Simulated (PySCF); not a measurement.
Several orderings of computed values.

Species are written as SMILES; each is one conformer at its optimised geometry, gas phase, non-relativistic unless stated; the electronic structure was computed with PySCF and density fitting.

The conformers computed, where there is a choice (atom-mapped SMILES and torsion angles):
- `[CH3:1][CH2:2][CH2:3][Si@H:4]([NH2:5])[SiH:6]([F:7])[F:8]`: C1–C2–C3–Si4 -177°, C2–C3–Si4–N5 -64°, C3–Si4–Si6–F7 179°, H–N5–Si4–C3 -171°, H–N5–Si4–C3 49°
- `[CH3:1][C:2]([CH3:3])([CH3:4])[p:5]1[cH:6][cH:7][cH:8][cH:9]1`: C1–C2–P5–C6 -47°
- `[CH3:1][O:2][SiH:3]([O:4][CH3:5])[P:6]([SiH3:7])[SiH3:8]`: C1–O2–Si3–O4 161°, O2–Si3–O4–C5 56°, O2–Si3–P6–Si7 62°
- `[CH3:1][O:2][C:3](=[O:4])[C:5]([SiH3:6])([SiH3:7])[CH2:8][CH2:9][F:10]`: C1–O2–C3–O4 -5°, O2–C3–C5–Si6 -170°, C3–C5–C8–C9 -66°, C5–C8–C9–F10 60°
- `[CH3:1][O:2][CH2:3][C@H:4]([F:5])[S:6](=[O:7])(=[O:8])[Cl:9]`: C1–O2–C3–C4 -84°, O2–C3–C4–F5 -163°, C3–C4–S6–O7 -98°
- `[CH3:1][CH2:2][c:3]1[cH:4][cH:5][p:6]([CH3:7])[c:8]1[CH3:9]`: C1–C2–C3–C4 81°
- `[CH:1]#[C:2][P:3]([CH:4]([CH3:5])[CH3:6])[CH:7]1[CH2:8][CH2:9]1`: C2–P3–C4–C5 -167°, C2–P3–C7–C8 -159°
- `[CH2:1]=[CH:2][P-:3][CH2:4][CH2:5][CH3:6]`: C1–C2–P3–C4 1°, C2–P3–C4–C5 78°, P3–C4–C5–C6 65°
- `[CH2:1][C:2](=[CH2:3])/[N:4]=[CH:5]\[CH2:6][C:7]#[N:8]`: C1–C2–N4–C5 -62°, N4–C5–C6–C7 106°

The conformers of `CC1=CCCP1C1CC1` and `C=CC[P@@]1(=C)C=CCC1` aren't listed.

(1) Rank by dipole moment, lowest first (PBE0/pcSseg-1 at GFN2-xTB geometries).
A. `COC[C@H](F)S(=O)(=O)Cl`
B. `CO[SiH](OC)P([SiH3])[SiH3]`
C. `COC(=O)C([SiH3])([SiH3])CCF`
D. `CCC[Si@H](N)[SiH](F)F`
E. `CC(C)(C)p1cccc1`

(2) Rank by HOMO energy, highest first (PBE0/pcSseg-1 at GFN2-xTB geometries).
A. `COC[C@H](F)S(=O)(=O)Cl`
B. `C1[P@](=C)(C=CC1)CC=C`
C. `CC1=CCCP1C1CC1`
D. `CCC1=C(C)P(C)C=C1`

(3) By how much do the two ends of that ranking differ?

(4) Rank by HOMO–LUMO gap, lowest first (PBE0/pcSseg-1 at GFN2-xTB geometries).
A. `COC(=O)C([SiH3])([SiH3])CCF`
B. `COC[C@H](F)S(=O)(=O)Cl`
C. `CO[SiH](OC)P([SiH3])[SiH3]`
D. `C#CP(C1CC1)C(C)C`
E. `C(C)c1c(C)p(cc1)C`
F. `CC1=CCCP1C1CC1`
G. `CC(C)(C)p1cccc1`
H. `C=CC[P@@]1(=C)C=CCC1`

(5) Give the two extremes of that set in kcal/mol.

(6) Rank by smallest rotational constant, highest first (GFN2-xTB).
A. `[CH2]C(=C)/N=C\CC#N` [radical]
B. `C[C@@H]1C[C@H]1[O-]`
C. `CO[SiH](OC)P([SiH3])[SiH3]`
D. `COC[C@H](F)S(=O)(=O)Cl`
E. `C=C[P-]CCC`
F. `c1cc(CC)c(p1C)C`

(7) By how much do the two ends of that ranking differ?

## Answers

(1) E (1.32 D), B (1.55 D), A (2.09 D), C (2.55 D), D (3.64 D).

(2) B (-5.14 eV), D (-6.18 eV), C (-6.38 eV), A (-8.20 eV).

(3) By 3.06 eV, between `C=CC[P@@]1(=C)C=CCC1` and `COC[C@H](F)S(=O)(=O)Cl`.

(4) H (4.62 eV), E (5.24 eV), G (5.37 eV), B (6.37 eV), F (6.67 eV), D (6.96 eV), C (7.13 eV), A (7.87 eV).

(5) `C=CC[P@@]1(=C)C=CCC1`: 106 kcal/mol; `COC(=O)C([SiH3])([SiH3])CCF`: 181 kcal/mol.

(6) B (3.135 GHz), E (1.522 GHz), A (1.089 GHz), F (0.811 GHz), D (0.731 GHz), C (0.616 GHz).

(7) By 2.519 GHz, between `C[C@@H]1C[C@H]1[O-]` and `CO[SiH](OC)P([SiH3])[SiH3]`.

Timing: 12 timed runs behind this (inputs of 12 to 23 atoms) took 9 s to 2.4 min of wall time each (median 59 s), on one thread of various Arm Neoverse and Intel Xeon processors (where recorded). Some hosts were shared with other jobs.
